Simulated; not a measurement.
Mulliken charges of C3H5Br, SMILES `C/C=C/Br` from r2SCAN/def2-TZVPP (PBE0-D4/def2-TZVP geometry).

| atom | x (Å) | y (Å) | z (Å) | charge (e) |
| --- | --- | --- | --- | --- |
| C1 | -0.052 | 1.207 | -0.047 | -0.076 |
| C2 | -0.421 | -0.230 | 0.100 | -0.105 |
| C3 | 0.445 | -1.219 | -0.036 | -0.057 |
| Br4 | -0.021 | -3.033 | 0.150 | -0.077 |
| H5 | -0.271 | 1.759 | 0.872 | 0.056 |
| H6 | -0.634 | 1.676 | -0.846 | 0.056 |
| H7 | 1.007 | 1.330 | -0.277 | 0.038 |
| H8 | -1.457 | -0.461 | 0.331 | 0.080 |
| H9 | 1.493 | -1.076 | -0.265 | 0.086 |

Problem. By hand: the dipole of these point charges (1 e Å = 4.8032 D).

Solution. Σ q r = (0.024, 0.349, -0.022) e Å, of length 0.351 e Å = 1.69 D.

Problem. How does the dipole of the full density compare? (Estimate.)

Solution. The calculation gave: (0.027, 0.429, -0.026) e Å, 2.07 D; the point charges give 0.82 times that, at 0° from its direction.

Point charges leave out the atoms' own dipoles, such as those of lone pairs, and Mulliken's split depends on the basis, so the two needn't agree.

Wall-clock times of runs on this molecule (9 atoms): PBE0-D4/def2-TZVPP single point, 2.1 s; PBE0-D4/def2-TZVP relaxation, 14 s; PBE0-D4/def2-TZVP vibrational analysis, 90 s. They ran on 4 threads of Arm Neoverse V1. The hosts were shared, so the times are rough. The program was a development build.
